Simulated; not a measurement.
Results of a calculation; reference values are marked as such.
Neutral radon, 86 electrons, occupied as [Rn].

Code: a radial shooting solver on a logarithmic mesh with Libxc functionals. Model: scalar-relativistic Kohn-Sham, BLYP, spin-polarised, spherical densities, point nucleus.

Energy parts (eV):
total: -641038.67
kinetic: 735763.55
electron-nucleus: -1608940.95
Hartree: 243585.65
exchange-correlation: -11446.92

Orbitals (lengths in bohr, moments of r in powers of bohr; <r^-3> diverges for s and p1/2):
| orbital | occ. | eigenvalue (eV) | <1/r> | <r> | <r^-3> |
|---|---|---|---|---|---|
| 1s | 2 | -98661.47 | 109.5 | 0.01503 | - |
| 2s | 2 | -17965.62 | 25.75 | 0.06321 | - |
| 2p | 6 | -15227.26 | 22.18 | 0.05800 | 35880 |
| 3s | 2 | -4405.687 | 9.526 | 0.1631 | - |
| 3p | 6 | -3631.804 | 8.506 | 0.1660 | 8477 |
| 3d | 10 | -2892.138 | 7.949 | 0.1506 | 995.3 |
| 4s | 2 | -1049.893 | 4.127 | 0.3566 | - |
| 4p | 6 | -796.6471 | 3.679 | 0.3817 | 2143 |
| 4d | 10 | -519.0231 | 3.317 | 0.3988 | 225.5 |
| 4f | 14 | -216.4124 | 2.951 | 0.4072 | 47.98 |
| 5s | 2 | -201.4745 | 1.793 | 0.7684 | - |
| 5p | 6 | -127.5423 | 1.544 | 0.8706 | 447.0 |
| 5d | 10 | -46.0413 | 1.220 | 1.077 | 34.47 |
| 6s | 2 | -21.7526 | 0.6970 | 1.860 | - |
| 6p | 6 | -7.5414 | 0.5146 | 2.490 | 47.14 |

The highest occupied level is 6p at -7.541 eV. For comparison, the ionisation energy in NIST's Atomic Spectra Database is 10.749 eV (measured). In exact Kohn-Sham theory the highest level is minus the ionisation energy, but local and semilocal functionals leave it too shallow, through self-interaction and a potential that decays too fast; potentials with the right tail come closer. The density falls to 0.001 e/bohr^3 at r = 4.59 bohr. Summed over all electrons, <r^2> = 76.71 bohr^2, which gives a Langevin (diamagnetic) susceptibility term of -60.8 x 10^-6 cm^3/mol.

Beside tabulated values, note that scalar-relativistic runs lack spin-orbit coupling.

Run time: the run behind this took 0.36 s (wall time) on one thread (processor not recorded).
